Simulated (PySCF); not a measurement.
The PySCF input:
```python
from pyscf import gto, scf, mp

mol = gto.M(
    atom='''
C    -2.828867    0.113660    0.410846
C    -1.360849    0.081960    0.241030
C    -0.475244    0.683094    1.125001
C     0.881637    0.637305    0.941819
C     1.417819   -0.089798   -0.258129
O     2.759945   -0.146960   -0.458199
C     0.543339   -0.695113   -1.149654
C    -0.812433   -0.642862   -0.956285
H    -3.226517   -0.903884    0.470877
H    -3.119079    0.660908    1.304759
H    -3.302242    0.576733   -0.460133
H    -0.873488    1.204253    1.986210
H     1.578995    1.100023    1.620975
H     3.214788    0.322716    0.251747
H     0.961560   -1.209657   -2.001968
H    -1.505986   -1.104886   -1.634646
''',
    basis='sto-3g',
    charge=0,
    spin=2,
    verbose=3,
)

mf = scf.UHF(mol)
mf.kernel()

pt = mp.MP2(mf, frozen=8)
pt.kernel()
print('E(MP2) = %.10f' % pt.e_tot)
```

### Question
What SCF-reference <S^2> does MP2/STO-3G run with PySCF give?

### Answer
2.508

### Question
What is the computed SCF-reference dipole moment (MP2/STO-3G)?

### Answer
1.47 D

### Question
What MP2 correlation energy does MP2/STO-3G give?

### Answer
-0.3396 Eh

### Question
What SCF-reference Mulliken (on the basis functions themselves) charges in atom order does MP2/STO-3G give?

### Answer
C1 -0.19, C2 0.02, C3 -0.07, C4 -0.07, C5 0.11, O6 -0.29, C7 -0.09, C8 -0.06, H9 0.06, H10 0.06, H11 0.06, H12 0.06, H13 0.05, H14 0.21, H15 0.07, H16 0.06

### Question
What is the computed nuclear repulsion energy (MP2/STO-3G)?

### Answer
339.9597 Eh

### Question
What SCF-reference HOMO energy does MP2/STO-3G give?

### Answer
-4.12 eV

The molecule is p-cresol in a triplet state, not its closed-shell singlet ground state. A pure triplet has <S^2> = 2, so the UHF reference is strongly spin-contaminated, and the MP2 energy built on it should be read with care. The values belong to the triplet solution on which the SCF converged, which isn't shown to be the lowest.
